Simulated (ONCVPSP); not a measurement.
## Bk: excitation energies, all-electron against ONCV

berkelium (Bk), optimised norm-conserving Vanderbilt (ONCV), made with ONCVPSP 4.0.1 (PBE, scalar-relativistic). Core [Rn], reference 5f9 7s2. Waves: 7s: rc 3.55 bohr, ncon 3, nbas 6, qcut 2.1 1/bohr, 2 projectors, debl 0.5 Ha; p scattering state at 0.3 Ha: rc 3.55 bohr, ncon 5, nbas 8, qcut 2 1/bohr, 2 projectors, debl 0.4 Ha; d scattering state at 0.03 Ha: rc 3.50 bohr, ncon 4, nbas 8, qcut 2.9 1/bohr, 2 projectors, debl 0.3 Ha; 5f: rc 1.15 bohr, ncon 4, nbas 7, qcut 10.1 1/bohr, local. Local part: the f channel. Core correction: Teter function, fcfact 3.5, rcfact 1.15.

In the p channel the program set the typed energies aside and used 0.050, 0.450 Ha. In the d channel the program set the typed energies aside and used -0.033, 0.267 Ha.

Energies are relative to the spin-unpolarised reference configuration 5f9 7s2; without spin polarisation the order of configurations can differ from experiment. Not all tests gave a result: 1 of 4 tests not solved or not reliable.

```tsv
valence configuration	charge	ΔE all-electron (eV)	error AE − PS (meV)
5f9 7s1	+1	6.525	+14
5f9 7s0	+2	18.704	+137
5f9 7s0 7p2	0	6.653	+31
```

Note: ghosts flagged at negative energy: s at -544.5 eV, s at -152.9 eV, p at -45.9 eV, p at -19.3 eV, d at -37.6 eV; GHOST(+) flagged for p at 561.0 eV. A true bound ghost makes a file unfit for plane-wave use.

Time and hardware: the ONCVPSP run behind this needed 6.5 s of wall time on one thread (processor not recorded).
